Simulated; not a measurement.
Lr4.25+, configuration [Hg] 5f14 6p(up 2.75, down 2) (fractional occupations, a model configuration). All-electron calculation, scalar-relativistic Kohn-Sham, LDA (Slater exchange, Perdew-Wang correlation), spin-polarised, spherical densities, finite nucleus; Fermi nuclear charge, rms radius 5.95 fm (estimated from 0.836 A^(1/3) + 0.57 fm). Program: a radial shooting solver on a logarithmic mesh with Libxc functionals.

Normalised radial functions P(r) = r R(r), r in bohr:

```
   r/bohr * 6p down (the largest magnitude, 0.964, reaches the edge; | marks zero)
 0.002416                             *
 0.003223                             |*
 0.004298                             |*
 0.005733                             |*
 0.007708                             | *
  0.01028                             |  *
  0.01371                             |   *
  0.01843                             |    *
  0.02459                             |    *
  0.03279                             |    *
  0.04374                             | *
   0.0588                           * |
  0.07843                       *     |
   0.1046                      *      |
   0.1406                            *|
   0.1876                             |       *
   0.2502                             |        *
   0.3337                            *|
   0.4486                *            |
   0.5984                  *          |
   0.7981                             |      *
    1.073                             |                       *
    1.431                             |                          *
    1.909                             |                 *
    2.546                             |       *
    3.423                             | *
    4.565                             *
```

6p down: eigenvalue -73.217 eV, 4 radial nodes at r = 0.0510, 0.145, 0.327, 0.720 bohr, <r> = 1.45 bohr, 90 % of the charge inside 2.07 bohr.

Timing: the run behind this needed 0.33 s of wall time on one thread (processor not recorded).
